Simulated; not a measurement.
Ionisation ladder of radon, from Rn to Rn4+. Each ion is in the ground configuration listed by NIST, and IE = E(next ion) - E(this ion). Method: scalar-relativistic Kohn-Sham, SCAN, spin-unpolarised, spherical densities, finite nucleus; meta-GGA in the generalised Kohn-Sham scheme; Fermi nuclear charge, rms radius 5.6915 fm; computed with a radial shooting solver on a logarithmic mesh with Libxc functionals.

| species | configuration | IE, Delta-SCF (eV) | <r> HOMO (bohr) | IE, NIST (eV) | kind | error (eV) |
|---|---|---|---|---|---|---|
| Rn | [Rn] | 12.103 | 2.46 | 10.749 | exp. | +1.354 |
| Rn+ | [Hg] 6p5 | 20.719 | 2.34 | 19.0 | theory | +1.729 |
| Rn2+ | [Hg] 6p4 | 29.955 | 2.24 | 29 | semi-emp. | +0.555 |
| Rn3+ | [Hg] 6p3 | 39.734 | 2.16 | 37 | theory | +2.834 |
| Rn4+ | [Hg] 6p2 | 50.111 | 2.09 | 53 | theory | -2.789 |

Reference values: NIST Atomic Spectra Database (exp. = measured, semi-emp. = semi-empirical, theory = theoretical value adopted there). Errors are taken from the NIST values before rounding. The ionisation energy per charge of the ion left behind rises most, in proportion, at Rn4+ ([Hg] 6p2), from 9.934 to 10.022 eV. Spin polarisation and multiplet splitting are left out, so open shells lie too high by an amount that depends on their filling. Spin-orbit splitting is averaged out at the scalar-relativistic level.

Beside tabulated values, note that spin-unpolarised runs miss the spin-polarisation part of the exchange energy of open shells, and scalar-relativistic runs lack spin-orbit coupling.

Time and hardware: 6 timed runs behind this took 0.13 to 2.7 s of wall time each (median 0.15 s), on one thread (processor not recorded).
